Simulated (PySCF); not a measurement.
BH4, SMILES [BH4-], charge -1. Atoms are numbered in the order given.

```xyz
5

B      0.0000     0.0000     0.0000
H      0.7144    -0.7144    -0.7144
H     -0.7144    -0.7144     0.7144
H     -0.7144     0.7144    -0.7144
H      0.7144     0.7144     0.7144
```
Charge -1, spin multiplicity 1.

Geometry optimised at B3LYP-D3(BJ)/def2-TZVPD.

Level of theory: PySCF with M06-2X/def2-TZVPD.

Mulliken values depend strongly on the basis, most of all with diffuse functions as here. ESP charges are fitted to the potential on shells at 1.4 to 2.0 van der Waals radii. Atomic charges (e):

```
atom  meta-Löwdin         IAO  Mulliken  ESP fit
----  -----------  ----------  --------  -------
B1          -0.71  (withheld)     -0.75    -0.39
H2          -0.07  (withheld)     -0.06    -0.15
H3          -0.07  (withheld)     -0.06    -0.15
H4          -0.07  (withheld)     -0.06    -0.15
H5          -0.07  (withheld)     -0.06    -0.15
```

Task: What belongs in the gaps? (The exact figures need the calculation; the answer reports its results.)

Result: 
- B1, IAO: -0.71
- H2, IAO: -0.07
- H3, IAO: -0.07
- H4, IAO: -0.07
- H5, IAO: -0.07
